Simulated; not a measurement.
C3H3Cl, SMILES `C=C[C]Cl` (excited triplet) (charge 0, multiplicity 3). This triplet is an excited state, 0.18 eV above the relaxed singlet at the level frozen-core fic-MRCISD+Q@CASSCF(2e,2o)/cc-pVTZ.

Z-matrix (Å, degrees):
```
C
C 1 1.3720
C 1 1.3730 2 125.90
H 3 1.0816 1 120.59 2 180.00
H 3 1.0827 4 118.22 1 180.00
H 1 1.0876 2 115.05 3 -180.00
Cl 2 1.6583 1 132.33 6 179.99
```
Charge 0, spin multiplicity 3.

Q: Give the natural occupations of the active orbitals, the CASSCF energy and the corrected energy for frozen-core SC-NEVPT2@CASSCF(6e,6o)/cc-pVTZ // PBE0-D3(BJ)/def2-TZVP.

A: 
```yaml
natural_occupations: 1.98, 1.92, 1.00, 1.00, 0.08, 0.02
CASSCF energy: -574.8468 Ha
corrected_energy: -575.4086 Ha
```
